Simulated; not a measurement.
**Match the barriers**

Saddle point of C$_{2}$H$_{7}$ClSi, closed shell (C₂H₇ClSi (CC[SiH2]Cl) → SiH₃Cl ([SiH3][Cl]) + C₂H₄ (C=C); bonds formed: Si1–H4; bonds broken: Si1–C2, C3–H4), PBE0-D4/def2-TZVP structure:

Si1  (-0.640, 0.938, 0.023)
C2  (1.124, -0.266, -0.264)
C3  (0.179, -1.214, 0.147)
H4  (-1.222, -0.490, 0.413)
H5  (-0.867, 0.677, -1.413)
H6  (-0.103, 1.130, 1.386)
Cl7  (-1.638, 2.813, -0.009)
H8  (1.872, 0.072, 0.441)
H9  (1.395, -0.211, -1.310)
H10  (0.189, -1.584, 1.166)
H11  (-0.288, -1.866, -0.582)
(Å)

Program: an electronic-structure code. Basis: def2-TZVPP, with def2-QZVPP for the basis limit. Cores are frozen in the correlated methods. B3LYP uses VWN-RPA correlation. Extrapolation: Hartree–Fock as exp(−7.88 √X), correlation as X^−2.97. Four methods, as single points on the PBE0-D4 structures, gave these electronic barriers from the start structure: 61.71, 72.77, 75.13, 90.63 kcal/mol.

(1) The methods were, in alphabetical order, B3LYP-D4, HF, MP2, SPW92. Which gave which? (Judge from chemistry; the calculation decides.)

No T1 diagnostic of these runs exceeds 0.015. The end structure is not quite a true minimum (one mode of 34i cm⁻¹).

Answers

(1) Computed: SPW92 61.71; B3LYP-D4 72.77; MP2 75.13; HF 90.63 kcal/mol. For comparison, CCSD(T) at an estimated basis limit (MP2 extrapolated from triple and quadruple zeta, plus CCSD(T) − MP2 in triple zeta) gives 74.65 kcal/mol.

Labels in which every atom is bracketed show which atoms are joined, not bond orders.

For scale, one of the runs: CCSD(T)/def2-TZVPP, 244 basis functions, launched by `dft run in.yaml --threads 4 --pin off --events-out ev --progress --plain --max-ram 9574MiB`. The run took 86 s on 4 CPU threads of an Arm Neoverse V2 (shared host), with 4.6 GiB of host memory at its peak.
